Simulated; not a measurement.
Reactions of `C[S][Sn][OH]`.

Gas-phase electronic energies from the program, PBE0-D4/def2-TZVP geometries. CCSD(T)/CBS adds triple-zeta CCSD(T) − MP2 to the extrapolated MP2 energy (def2 sets, frozen cores). This one scheme is used for every species, atoms too. Open shells (•) are unrestricted, without spin–orbit coupling. Spin–orbit coupling would lower the free atoms: a little for C, O, S; strongly for Sn. def2 core potentials past Kr. For Ge, Sn outer-core shells are correlated without core-valence functions, so the limit isn't a true one: a few kJ/mol of doubt a bond, and 10 to 20 or more in all where bonds break to atoms. Scalar relativity is left out up to krypton. Each species was taken in one conformer, which may not be the lowest.

Task: Order these by ΔE at CCSD(T)/CBS, lowest first. (Best estimate.)
A. `C[S][Sn][OH]` → C• + 4 H• + O• + S• + Sn•
B. `C[S][Sn][OH]` + `CC(O)S` → `[OH][Sn][OH]` + `CSC(C)S`
C. `C[S][Sn][OH]` + `[F][GeH3]` → `C[S][Sn][F]` + `[OH][GeH3]`
D. `C[S][Sn][OH]` + H₂S → `C[S][Sn][SH]` + H₂O
E. `C[S][Sn][OH]` + CH₃OH → `C[O][Sn][S]C` + H₂O
F. `C[S][Sn][OH]` + `CC(C)OBS` → `CC(C)[O][Sn][OH]` + `CSBS`
G. `C[S][Sn][OH]` + `N=C(O)O` → `COC(=N)O` + `[OH][Sn][SH]`
H. `C[S][Sn][OH]` + `CC(C)O[SiH3]` → `[OH][Sn][O][SiH3]` + `CSC(C)C`

Result: D (-46.2 kJ/mol), H (-34.0 kJ/mol), B (-22.5 kJ/mol), C (-10.3 kJ/mol), E (+5.4 kJ/mol), G (+25.1 kJ/mol), F (+75.8 kJ/mol), A (+2755.4 kJ/mol).

Largest T1 diagnostic: 0.018, for `[OH][Sn][OH]`.

Wall times of runs on species here (3 to 15 atoms): PBE0-D4/def2-TZVP relaxation (21 runs), 0.6 s to 2.7 min each on 2 to 4 threads, plus one NVIDIA H100 GPU for 4 of the runs; PBE0-D4/def2-TZVP vibrational analysis (16 runs), 0.8 s to 4.4 min each on 2 to 4 threads. They ran on various AMD EPYC, Arm Neoverse and Intel Xeon processors (where recorded). Some hosts and some GPUs were shared, and the program was a development build.
